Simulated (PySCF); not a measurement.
PySCF was given this input:
```python
from pyscf import gto, scf, dft, solvent

mol = gto.M(
    atom='''
B     0.016082    0.017057    0.389283
Cl   -0.307772   -0.347060    2.048249
Cl    1.148066    1.277998    0.012603
S    -0.824341   -0.915724   -0.889049
C    -0.169298   -0.183183   -2.430213
H    -0.419724    0.871507   -2.462515
H    -0.646479   -0.712607   -3.247214
H     0.906037   -0.319441   -2.465101
''',
    basis='6-31g',
    charge=0,
    spin=0,
    verbose=3,
)

mf = dft.RKS(mol)
mf.xc = 'm062x'
mf = mf.PCM()
mf.with_solvent.method = 'IEF-PCM'
mf.with_solvent.eps = 7.4257
mf.with_solvent.vdw_scale = 1.1
mf.kernel()
mf.analyze()
```

Task: Predict the number of basis functions from M062X/6-31G, IEF-PCM(tetrahydrofuran) run with PySCF.

Result: 63

Task: What is the computed nuclear repulsion energy (M062X/6-31G, IEF-PCM(tetrahydrofuran))?

Result: 319.9868 Eh

Task: Give the HOMO-LUMO gap at the level M062X/6-31G, IEF-PCM(tetrahydrofuran).

Result: 8.57 eV

Task: Roughly what does it cost on one core?

Result: about 21 core-seconds (a rough figure).
